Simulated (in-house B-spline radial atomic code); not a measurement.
**Ionising the rutherfordium ion Rf⁷⁺ with different functionals**

Computed with an all-electron radial atomic-structure program (B-spline basis): four-component Dirac-Coulomb Hamiltonian, Fermi nucleus of rms radius 5.95324 fm, spin-restricted, spherical fractional occupations for the functionals, and exact exchange of hybrids averaged over the configuration. The ionisation energy is the difference of two self-consistent energies, [Rn] 5f11 → [Rn] 5f10, without Breit or QED terms; ε is the level of the shell that loses the electron (mean over j). The electron is taken from both j subshells in proportion to 2j + 1, so the result is a j average, not the step between ground levels.

| method | rung | ΔSCF (eV) | -ε(5f) (eV) |
| --- | --- | --- | --- |
| B97-1 | global hybrid | 127.01 | 118.89 |
| PBE0 | global hybrid | 127.06 | 119.50 |
| B3LYP | global hybrid | ? | ? |
| CAM-B3LYP | range-separated hybrid | ? | ? |

Question: What does CAM-B3LYP give?

Answer: ΔSCF 126.88 eV, and -ε(5f) = 120.69 eV.

Question: What does B3LYP give?

Answer: ΔSCF 126.97 eV, and -ε(5f) = 118.73 eV.

Question: Among the functionals, which spreads more, the ΔSCF values or the orbital energies?

Answer: The orbital energies: ΔSCF values span about 0.18 eV and the orbital energies 1.96 eV; here energy differences depend much less on the functional than eigenvalues do.

Question: How do they compare with the NIST value?

Answer: NIST lists 119 eV ± 2.1 (tabulated theory, ground level to ground level). Errors run from +7.88 to +8.06 eV. The correlated functionals all miss on the same side by more than they spread, so the cause is common to them (Breit-QED terms, spin polarisation, the choice among j levels, multiplet and fine-structure energies, or a listed next ion that isn't the cheapest removal here) and closeness doesn't rank the functionals.

Cost: 4 timed runs behind this took 3.2 to 12 s of wall time each, on one thread (processor not recorded).
